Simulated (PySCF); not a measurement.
Computed IR spectrum (relative IR intensity) of a molecule C4H8O2. Coordinates come from a PBE0-D3(BJ)/def2-SVP optimisation. One conformer was computed; it need not be the lowest. Method: PBE0-D3(BJ)/def2-SVP in PySCF. No scaling factor is applied to the harmonic values.

Lines under 2 % of the strongest are left out, and lines within 2 cm⁻¹ are merged.

ν (cm⁻¹): 100 (w), 908 (w), 928 (m), 1203 (w), 1226 (vs), 1257 (w), 1294 (s), 1409 (w), 1486 (vw), 1494 (vw), 2996 (m), 3018 (vs), 3107 (s), 3110 (m) (against the strongest line: vs over 80 %, s over 45 %, m over 15 %, w over 4 %, vw less)

**Question.** Pick the molecule that these values belong to.
A. C1COCCO1
B. CC1OCCO1
C. OC[C@@H]1CCO1
D. CCC1OCO1

**Answer.** A, C1COCCO1: 1,4-dioxane, here in the twist-boat conformer (D2, no centre of inversion). The real molecule takes the centrosymmetric chair, whose IR spectrum differs.
